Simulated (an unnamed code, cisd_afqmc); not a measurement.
Species: CSi, charge 0, triplet. CSi (SMILES [Si]=[C], triplet).
B3LYP-D3(BJ)/def2-TZVP minimum from the unnamed code:
```
Si
C 1 1.7136
```
Charge 0, spin multiplicity 3.

Property: enthalpy of formation at 298 K (by atomisation, with harmonic B3LYP-D3(BJ) thermal terms and the atoms' measured values of the G2/97 table; no spin-orbit terms), in kJ/mol. UHF or UKS for unpaired electrons; spin-orbit terms are left out. Cores are frozen in correlated methods. Rows without X2C or -DK are non-relativistic. AFQMC/CISD: phaseless, guided by CISD from CCSD amplitudes; bars are statistical, one sigma. Outlying blocks are dropped, and bars are widened where a walk drifts. Over all cases where full CI ran beside it in this data, AFQMC minus full CI had a median of +0.1 mEh and passed +0.4 mEh in a tenth of the cases. CBS(X,Y): correlation extrapolated as X^-3, Hartree-Fock from the larger set (Q,5: extrapolated as (X+1)exp(-9√X)). A bracket is a step between two methods taken in the basis named. '+ core + X2C': CCSD(T) terms for core correlation (cc-pwCVTZ, 1s frozen past Ne) and scalar relativity (cc-pVTZ-DK). The UHF reference of CSi ([C]=[Si], triplet) is spin-contaminated (<S^2> up to 0.53 over the pure value in the sets run).

```
level                                                                                                                      program  enthalpy of formation at 298 K (kJ/mol)  difference against the last row
----------------------------------------------------------------------------------------------------------------------  ----------  ---------------------------------------  -------------------------------
HF/CBS(cc-pV(Q+d)Z,cc-pV(5+d)Z)                                                                                            unnamed                                    908.4                            171.6
MP2/CBS(cc-pV(Q+d)Z,cc-pV(5+d)Z)                                                                                           unnamed                                    790.9                             54.1
CCSD/cc-pV(T+d)Z                                                                                                           unnamed                                    793.3                             56.5
CCSD(T)/CBS(cc-pV(T+d)Z,cc-pV(Q+d)Z)                                                                                       unnamed                                    748.2                             11.4
AFQMC/CISD/cc-pV(D+d)Z                                                                                                  cisd_afqmc                              806.0 ± 1.0                             69.2
CCSD(T)/CBS(cc-pV(Q+d)Z,cc-pV(5+d)Z) + [CCSDT(Q) - CCSD(T)]/cc-pV(Q+d)Z + core + X2C                                       unnamed                                    736.5                             -0.3
CCSD(T)/CBS(cc-pV(Q+d)Z,cc-pV(5+d)Z) + [CCSDT(Q) - CCSD(T)]/cc-pV(5+d)Z + [CCSDTQ - CCSDT(Q)]/cc-pV(D+d)Z + core + X2C     unnamed                                    736.8                              0.0
```
